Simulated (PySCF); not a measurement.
NICS in one family of compounds.

NICS = −σ at a ghost point: NICS(0) at the centroid of the ring atoms, NICS(1) 1 Å to either side along the normal of their mean plane, zz for the tensor component along that normal. Level: GIAO PBE0/pcSseg-1 (PySCF, non-relativistic, gas phase) on the GFN2-xTB geometries, one conformer each. Atom numbers follow the mapped SMILES.

Question: Order these rings by mean NICS(1)zz, lowest (most negative) first (ppm).
A. ring C2–C3–C4–P5–C6–C7 in `[CH3:1][c:2]1[cH:3][cH:4][p:5][cH:6][cH:7]1`
B. ring C3–C4–C5–P6–C7–C8 in `[CH:1]#[C:2][c:3]1[cH:4][cH:5][p:6][cH:7][cH:8]1`
C. ring C3–C4–C5–P6–C7–C11 in `[CH:1]#[C:2][c:3]1[cH:4][cH:5][p:6][c:7]([C:8]([CH3:9])=[O:10])[cH:11]1`

Answer: A (-26.6), B (-25.5), C (-23.6).

```tsv
SMILES	ring	NICS(0)	NICS(1)	NICS(1)zz	HOMA	rms pucker (Å)	ring atoms with four or more neighbours
Cc1ccpcc1	6-membered ring with P; formal bonds all aromatic	-7.4	-10.6	-26.6	0.94	0.00	0
C#Cc1ccpcc1	6-membered ring with P; formal bonds all aromatic	-7.3	-10.4	-25.5	0.92	0.00	0
C#Cc1ccpc(C(C)=O)c1	6-membered ring with P; formal bonds all aromatic	-7.0	-10.1	-23.6	0.88	0.00	0
```

NICS(0) gives the same order. The isotropic NICS(1) gives the same order. HOMA uses Krygowski's 1993 parameters. NICS(1) and NICS(1)zz are means over the two faces.

Cost: 3 timed runs behind this (PBE0/pcSseg-1 NMR shielding; inputs of 13 to 18 atoms) took 19 to 63 s of wall time each, on one thread of Arm Neoverse V1 or Intel Xeon Platinum 8488C (where recorded). Some machines were shared with other jobs.
